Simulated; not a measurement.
Problem. The flerovium ion Fl3+ is in [Rn] 5f14 6d10 7s1. Calculated with a radial shooting solver on a logarithmic mesh with Libxc functionals: Dirac Kohn-Sham, PBE, spin-unpolarised, spherical densities, finite nucleus; Fermi nuclear charge, rms radius of each element as measured or else 0.836 A^(1/3) + 0.57 fm. Sub-shells are occupied by j as written (lower j first in brackets). One electron is removed from 6p3/2, 6d5/2, 7s1/2, 6d3/2 in turn, with full relaxation. Which removal costs least, and what does each cost?

Solution. 7s1/2 46.082 eV; 6d5/2 48.936 eV; 6d3/2 53.752 eV; 6p3/2 102.56 eV. The 7s1/2 electron leaves first.

Timing: 5 timed runs behind this needed 0.16 s of wall time each, on one thread (processor not recorded).
